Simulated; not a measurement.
`CC(=O)CC(=O)C(F)(F)F` + `CO/C(O)=C/C=O` → `CO/C(O)=C\C(=O)C(F)(F)F` + `CC(=O)CC=O`  (formal exchange of groups at a C–C bond)

Isolated molecules relaxed with PBE0-D4/def2-TZVP; ΔE leaves out vibrations. CCSD(T)/CBS adds triple-zeta CCSD(T) − MP2 to the extrapolated MP2 energy (def2 sets, frozen cores). Double bonds are as drawn, so ΔE can hold a change between cis and trans. Functionals use def2-TZVPP. One conformer a species, not always the lowest.

`CC(=O)CC(=O)C(F)(F)F`:

Z-matrix (Å, degrees):
```
C
C 1 1.500
H 1 1.088 2 110.0
H 1 1.093 2 111.0 3 -122.5
H 1 1.094 2 109.0 3 119.8
O 2 1.201 1 123.3 3 -10.1
C 2 1.528 1 115.5 3 169.4
C 7 1.501 2 111.3 1 167.4
H 7 1.094 2 107.8 1 -74.0
H 7 1.094 2 109.7 1 43.5
O 8 1.193 7 124.9 2 95.5
C 8 1.548 7 115.3 2 -86.1
F 12 1.343 8 108.2 7 -76.8
F 12 1.336 8 111.4 7 40.9
F 12 1.317 8 112.3 7 163.3
```

`CO/C(O)=C/C=O`:

Cartesian coordinates in Å:
```
C -0.537 1.285 -1.483
O 0.526 0.364 -1.304
C 0.569 -0.336 -0.171
O 1.623 -1.149 -0.159
C -0.311 -0.265 0.851
C -0.177 -1.068 2.043
O -0.951 -1.026 2.976
H -0.376 1.739 -2.459
H -0.515 2.053 -0.707
H -1.500 0.770 -1.467
H 2.106 -1.028 -0.985
H -1.153 0.409 0.796
H 0.696 -1.748 2.069
```

`CO/C(O)=C\C(=O)C(F)(F)F`:

```xyz
16

C    -0.743   -2.019   -0.292
O    -0.445   -0.699   -0.742
C    -1.077    0.312   -0.157
O    -2.406    0.207   -0.033
C    -0.466    1.435    0.271
C     0.943    1.727    0.398
O     1.344    2.822    0.712
C     2.021    0.628    0.173
F     1.752   -0.483    0.879
F     3.208    1.064    0.561
F     2.114    0.289   -1.116
H     0.031   -2.654   -0.716
H    -0.705   -2.069    0.798
H    -1.718   -2.365   -0.648
H    -2.743   -0.447   -0.655
H    -1.111    2.251    0.569
```

`CC(=O)CC=O`:

Z-matrix (Å, degrees):
```
C
C 1 1.499
H 1 1.094 2 109.7
H 1 1.088 2 110.4 3 -121.7
H 1 1.094 2 109.8 3 116.9
O 2 1.205 1 123.2 3 122.4
C 2 1.521 1 116.6 3 -55.8
C 7 1.510 2 109.4 1 114.8
H 7 1.089 2 113.6 1 -7.9
H 7 1.096 2 106.8 1 -129.5
O 8 1.198 7 123.8 2 -127.5
H 8 1.108 7 114.4 2 51.8
```

```
             level  ΔE (kJ/mol)
             BHLYP         30.2
           LC-ωPBE         33.6
RPA@PBE/def2-TZVPP         29.2
     HF/def2-QZVPP         35.9
```

Q: What does CCSD(T)/CBS give? (An estimate is asked.)

A: Computed: +30.5 kJ/mol. The listed levels differ from it by -0.3, 3.1, -1.3, 5.4 kJ/mol.

Largest T1 diagnostic among the species: 0.015.

In def2-TZVPP, CCSD(T) changes the Hartree–Fock value by −5.5 kJ/mol (the triples alone add −1.9 kJ/mol) and MP2 changes it by −3.8 kJ/mol. From BLYP to BHLYP (50 % exact exchange), in def2-TZVPP and without D4, ΔE moves by +6.7 kJ/mol. Leaving LDA and LC-ωPBE aside and taking each functional with its dispersion term where it has one, the values, not all of them listed here, spread over 10.6 kJ/mol, from BLYP-D4 to PBE-QIDH.

CCSD(T)/CBS has its own doubt, a few kJ/mol and more with outer-core shells, so smaller differences from it don't rank the levels.

Wall times of runs on species here (12 to 16 atoms): BLYP-D4/def2-TZVPP single point (4 runs), 1.4 to 7.5 s each on 2 to 4 threads, plus one NVIDIA H100 GPU for 2 of the runs; PBE0-D4/def2-TZVPP single point (4 runs), 1.9 to 4.8 s each on 2 to 4 threads, plus one NVIDIA H100 GPU for 2 of the runs; LC-wPBE/def2-TZVPP single point (4 runs), 1.5 to 6.5 s each on 2 to 4 threads, plus one NVIDIA H100 GPU for 2 of the runs; PBE0-D4/def2-TZVP relaxation (4 runs), 37 to 94 s each on 2 to 4 threads, plus one NVIDIA H100 GPU for 2 of the runs; CCSD(T)/def2-TZVPP single point (4 runs), 18 s to 29 min each on 2 to 4 threads, plus one NVIDIA H100 GPU for 2 of the runs; PBE0-D4/def2-TZVP vibrational analysis (4 runs), 1.9 to 5 min each on 2 to 4 threads, plus one NVIDIA H100 GPU for 2 of the runs. They ran on various AMD EPYC, Arm Neoverse and Intel Xeon processors. The hosts and some GPUs were shared with other jobs. The program was a development build.
